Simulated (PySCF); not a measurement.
Isomers of C5H8FN, mass 101.064 u with the commonest isotopes. Method used: PBE0/def2-SVPD in PySCF (dipole) on a GFN2-xTB geometry, gas phase. One conformer each, none proved a minimum here; rigid rotors.

Problem. Order these by rotational constant B, largest first.
A. `[CH2:1]=[N:2][C:3](=[CH2:4])[CH2:5][CH2:6][F:7]` with C1–N2–C3–C4 -51°, N2–C3–C5–C6 63°, C3–C5–C6–F7 -178°
B. `[CH3:1]/[N:2]=[C:3]([CH3:4])/[CH:5]=[CH:6]/[F:7]` with N2–C3–C5–C6 2°
C. `[CH3:1][C:2]([CH3:3])([C:4]#[N:5])[CH2:6][F:7]` with C1–C2–C6–F7 61°
D. `[CH3:1][CH2:2][CH2:3][C@H:4]([F:5])[C:6]#[N:7]` with C1–C2–C3–C4 178°, C2–C3–C4–F5 -174°
E. `[CH2:1]=[CH:2][C@@H:3]([F:4])/[CH:5]=[N:6]\[CH3:7]` with C1–C2–C3–F4 -14°, C2–C3–C5–N6 78°
F. `[F:1][C@H:2]1[CH2:3][CH2:4][CH:5]=[N:6][CH2:7]1` with F1–C2–C3–C4 180°, C2–C3–C4–C5 -45°, C3–C4–C5–N6 16°, C5–N6–C7–C2 15°

Solution. F (2391 MHz), C (1854 MHz), E (1719 MHz), D (1577 MHz), A (1403 MHz), B (1347 MHz).

Problem. Order these by out-of-plane moment Σ m c² = (Ia + Ib − Ic)/2, largest first.
A. `[CH3:1]/[N:2]=[C:3]([CH3:4])/[CH:5]=[CH:6]/[F:7]` with N2–C3–C5–C6 2°
B. `[CH3:1][CH2:2][CH2:3][C@H:4]([F:5])[C:6]#[N:7]` with C1–C2–C3–C4 178°, C2–C3–C4–F5 -174°
C. `[F:1][C@H:2]1[CH2:3][CH2:4][CH:5]=[N:6][CH2:7]1` with F1–C2–C3–C4 180°, C2–C3–C4–C5 -45°, C3–C4–C5–N6 16°, C5–N6–C7–C2 15°
D. `[CH2:1]=[N:2][C:3](=[CH2:4])[CH2:5][CH2:6][F:7]` with C1–N2–C3–C4 -51°, N2–C3–C5–C6 63°, C3–C5–C6–F7 -178°
E. `[CH2:1]=[CH:2][C@@H:3]([F:4])/[CH:5]=[N:6]\[CH3:7]` with C1–C2–C3–F4 -14°, C2–C3–C5–N6 78°
F. `[CH3:1][C:2]([CH3:3])([C:4]#[N:5])[CH2:6][F:7]` with C1–C2–C6–F7 61°

Solution. F (55.94 u·Å²), E (23.88 u·Å²), D (14.62 u·Å²), B (13.23 u·Å²), C (10.16 u·Å²), A (3.14 u·Å²).

Problem. Order these by rotational constant C, smallest first.
A. `[F:1][C@H:2]1[CH2:3][CH2:4][CH:5]=[N:6][CH2:7]1` with F1–C2–C3–C4 180°, C2–C3–C4–C5 -45°, C3–C4–C5–N6 16°, C5–N6–C7–C2 15°
B. `[CH2:1]=[CH:2][C@@H:3]([F:4])/[CH:5]=[N:6]\[CH3:7]` with C1–C2–C3–F4 -14°, C2–C3–C5–N6 78°
C. `[CH3:1]/[N:2]=[C:3]([CH3:4])/[CH:5]=[CH:6]/[F:7]` with N2–C3–C5–C6 2°
D. `[CH3:1][C:2]([CH3:3])([C:4]#[N:5])[CH2:6][F:7]` with C1–C2–C6–F7 61°
E. `[CH2:1]=[N:2][C:3](=[CH2:4])[CH2:5][CH2:6][F:7]` with C1–N2–C3–C4 -51°, N2–C3–C5–C6 63°, C3–C5–C6–F7 -178°

Solution. C (1105 MHz), E (1191 MHz), B (1407 MHz), A (1701 MHz), D (1762 MHz).

```
            SMILES  point group  Ia (u·Å²)  Ib (u·Å²)  Ic (u·Å²)      κ  μa (D)  μb (D)  μc (D)
C=C[C@@H](F)/C=N\C           C1     112.97     294.03     359.24  -0.80    0.13    1.72    1.24
       C=NC(=C)CCF           C1      93.39     360.32     424.46  -0.90    2.84    0.41    0.20
    CCC[C@H](F)C#N           C1     126.30     320.42     420.27  -0.73    3.18    1.71    1.21
    F[C@H]1CCC=NC1           C1     106.11     211.34     297.12  -0.55    1.22    2.03    0.43
    C/N=C(C)/C=C/F      near Cs      88.37     375.32     457.41  -0.90    2.02    1.33    0.04
      CC(C)(C#N)CF           Cs     126.12     272.53     286.77  -0.92    2.09    1.24    0.00
```

Time and hardware: 6 timed runs behind this (TDDFT PBE0/def2-SVPD; inputs of 15 atoms) took 22 to 89 s of wall time each (median 35 s), on one thread of various Arm Neoverse processors (where recorded). Some hosts were shared with other jobs.
